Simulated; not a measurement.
Reactions of CH8O4Si2, SMILES `CO[SiH](O)[SiH](O)O`.

Program: an electronic-structure code. Geometries: PBE0-D4/def2-TZVP. ΔE: electronic, gas phase. CBS: MP2 limit from def2 TZ/QZ plus the TZ coupled-cluster correction, frozen cores. This one scheme is used for every species. DFT in def2-TZVPP. Scalar relativity is left out up to krypton. One conformer a species, not always the lowest.

| reaction | ωB97M-V (kJ/mol) |
| --- | --- |
| `CO[SiH](O)[SiH](O)O` → `O[SiH](O)O` + `CO[SiH]` | 129 |
| `CO[SiH](O)[SiH](O)O` → `C[SiH](O)[Si](O)(O)O` | -125 |
| `CO[SiH](O)[SiH](O)O` + `C=[CH][ZnH]` → `C=C[SiH](O)[SiH](O)O` + `C[O][ZnH]` | 42 |
| `CO[SiH](O)[SiH](O)O` + `CC[SiH](Cl)OC` → `CO[Si@H](O)C[Si@@H](Cl)OC` + `C[SiH](O)O` | -116 |
| `CO[SiH](O)[SiH](O)O` + CH₄ → `C[SiH](O)[SiH](O)O` + CH₃OH | 103 |
| `CO[SiH](O)[SiH](O)O` + `BN(C)[SiH3]` → `B[SiH](O)OC` + `CN([SiH3])[SiH](O)O` | 69 |
| `CO[SiH](O)[SiH](O)O` + `F[SiH2][SiH3]` → `CO[SiH](O)F` + `O[SiH](O)[SiH2][SiH3]` | -73 |
| `CO[SiH](O)[SiH](O)O` → `O[SiH2]C[Si](O)(O)O` | -176 |
| `CO[SiH](O)[SiH](O)O` + `[SiH3]C#CS` → `O[SiH](O)C#C[SiH3]` + `CO[SiH](O)S` | -180 |
| `CO[SiH](O)[SiH](O)O` + `NCS` → `NC[SiH](O)O` + `CO[SiH](O)S` | -150 |

Q: Give the CCSD(T)/CBS values in the same order. (An estimate is asked.)

A: The calculation gave: 140, -124, 39, -109, 105, 69, -72, -171, -180, -143 kJ/mol.

Largest T1 diagnostic: 0.017, for `C[O][ZnH]`.

Wall times of runs on species here: PBE0-D4/def2-TZVP vibrational analysis (13 runs), 1.7 s to 3.8 min each. They ran on 2 to 4 threads of various AMD EPYC and Arm Neoverse processors (where recorded), plus one NVIDIA H100 GPU for one of the runs. Some shared hosts and GPUs; development build.
